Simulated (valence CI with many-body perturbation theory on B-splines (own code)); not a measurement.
The numbers below are computed, except where a source is named.
# From CI to CI+MBPT in Db²²⁺

Method: relativistic CI+MBPT: five valence electrons over a frozen Dirac-Fock core [Xe] 4f14 5d10, a basis of 7 s, 7 p, 7 d, 7 f, 4 g, 2 h functions for each j, with the one-electron correlation potential Σ1, the two-electron term Σ2, the three-electron term Σ3, Breit, model QED; selected CI, second order for the rest, scaled by the run's own slope (own B-spline code, finite nucleus).

No measured levels were compared; by estimate terms of the open shell hold to a few per cent of their energy, and close levels can change places; configurations with another count of f electrons can be misplaced by thousands of cm⁻¹. Core correlation moves these levels by up to 13000 cm⁻¹, and in measured spectra 5 to 20 % of such shifts remained as error; rates that hang on mixing are uncertain with them. Among the levels kept, up to 390 cm⁻¹ of a level comes from second order outside the variational space, and about a tenth of that is noise between levels of different J, which matters for small intervals. The start configuration was taken from a lighter ion of the sequence.

Each rung adds one term. CI alone is the Dirac-Coulomb CI over the frozen core; QED comes last and gives the full result, which names the levels. Energies are above (5f5/2^3 6s^2) J=9/2 on the same rung, in cm⁻¹.

Levels are named by their leading jj configuration (3d3/2^4 stands for four electrons in 3d with j = 3/2), which in mixed levels can hold well under half, so a name can repeat and another be missing. Letters in brackets count levels of one name in rising energy.

| Level | CI alone | Σ1 | Σ2 | Σ3 | Breit | QED | Full |
| --- | --- | --- | --- | --- | --- | --- | --- |
| (5f5/2^3 6s^2) J=3/2 | 20856 | +46 | -432 | +281 | +230 | +9.2 | 20992 |
| (5f5/2^2 5f7/2 6s^2) J=11/2 [a] | 32401 | +1095 | +858 | -21 | -1043 | +152 | 33441 |
| (5f5/2^3 6s^2) J=5/2 | 35268 | +176 | -1043 | +211 | +123 | +12 | 34748 |
| (5f5/2^2 5f7/2 6s^2) J=9/2 [a] | 45395 | +1066 | +852 | -110 | -919 | +146 | 46430 |
| (5f5/2^2 5f7/2 6s^2) J=13/2 | 51300 | +1341 | +232 | -22 | -1365 | +185 | 51671 |
| (5f5/2^2 5f7/2 6s^2) J=3/2 [a] | 51144 | +1142 | +785 | +466 | -761 | +159 | 52935 |
| (5f5/2^2 5f7/2 6s^2) J=5/2 [a] | 52244 | +1125 | +161 | +66 | -811 | +152 | 52937 |
| (5f5/2^2 5f7/2 6s^2) J=7/2 [a] | 54249 | +1142 | +587 | -66 | -917 | +154 | 55149 |
| (5f5/2^2 5f7/2 6s^2) J=7/2 [b] | 62860 | +1240 | -409 | +126 | -890 | +161 | 63088 |
| (5f5/2^2 5f7/2 6s^2) J=15/2 | 64273 | +1387 | -1028 | -35 | -1451 | +201 | 63347 |
| (5f5/2^2 5f7/2 6s^2) J=3/2 [b] | 70988 | +1177 | -812 | +384 | -760 | +155 | 71132 |
| (5f5/2^2 5f7/2 6s^2) J=1/2 | 70680 | +1205 | -781 | +568 | -715 | +180 | 71138 |
| (5f5/2^2 5f7/2 6s^2) J=5/2 [b] | 71196 | +1116 | -811 | +350 | -673 | +145 | 71323 |
| (5f5/2^2 5f7/2 6s^2) J=11/2 [b] | 72037 | +1293 | -923 | +290 | -1137 | +172 | 71732 |
| (5f5/2^2 5f7/2 6s^2) J=9/2 [b] | 76355 | +1583 | -603 | +62 | -1271 | +201 | 76326 |
| (5f5/2 5f7/2^2 6s^2) J=13/2 [a] | 78115 | +2002 | +687 | -103 | -1879 | +301 | 79122 |
| (5f5/2 5f7/2^2 6s^2) J=9/2 [a] | 87612 | +2132 | +1117 | -144 | -1873 | +295 | 89140 |
| (5f5/2 5f7/2^2 6s^2) J=15/2 | 91628 | +2211 | -440 | -47 | -2211 | +330 | 91471 |
| (5f5/2 5f7/2^2 6s^2) J=7/2 [a] | 89460 | +2218 | +1497 | -138 | -1828 | +302 | 91512 |
| (5f5/2 5f7/2^2 6s^2) J=11/2 [a] | 92667 | +2119 | +862 | -247 | -1947 | +293 | 93748 |
| (5f5/2 5f7/2^2 6s^2) J=3/2 [a] | 92052 | +2189 | +1672 | +433 | -1694 | +303 | 94955 |
| (5f5/2 5f7/2^2 6s^2) J=5/2 [a] | 99341 | +2272 | +1599 | +210 | -1820 | +310 | 101910 |
| (5f5/2 5f7/2^2 6s^2) J=9/2 [b] | 104446 | +2124 | -775 | +50 | -1760 | +288 | 104372 |
| (5f5/2 5f7/2^2 6s^2) J=7/2 [b] | 104461 | +1837 | -1035 | +215 | -1335 | +234 | 104379 |
| (5f5/2 5f7/2^2 6s^2) J=1/2 | 104457 | +2253 | +885 | +615 | -1660 | +343 | 106894 |
| (5f5/2 5f7/2^2 6s^2) J=11/2 [b] | 106610 | +2382 | +39 | +76 | -2151 | +320 | 107276 |
| (5f5/2^4 6s) J=7/2 | 128626 | +2881 | -16013 | +296 | -3921 | -4140 | 107731 |
| (5f5/2 5f7/2^2 6s^2) J=13/2 [b] | 111093 | +2268 | -855 | +367 | -2106 | +334 | 111100 |
| (5f5/2 5f7/2^2 6s^2) J=3/2 [b] | 111965 | +2318 | +102 | +362 | -1766 | +314 | 113295 |
| (5f5/2 5f7/2^2 6s^2) J=17/2 | 116859 | +2293 | -2656 | -28 | -2351 | +336 | 114452 |
| (5f5/2 5f7/2^2 6s^2) J=5/2 [b] | 117002 | +2259 | +620 | -8.4 | -1683 | +302 | 118491 |

The middle columns are the shifts that each term adds.

(1) How does the ionisation energy move along the ladder, and which term matters most?

## Answers

(1) CI alone 507.80, + Σ1 510.47, + Σ2 513.43, + Σ3 513.26, + Breit 513.27, + QED 513.39 eV. The largest step is Σ2, 2.96 eV, with Σ1 about as large (2.67).

Time and hardware: the calculation behind this took 24 min on one thread of Intel Xeon at 2.3 GHz. The host was shared with other jobs, which can slow a run.
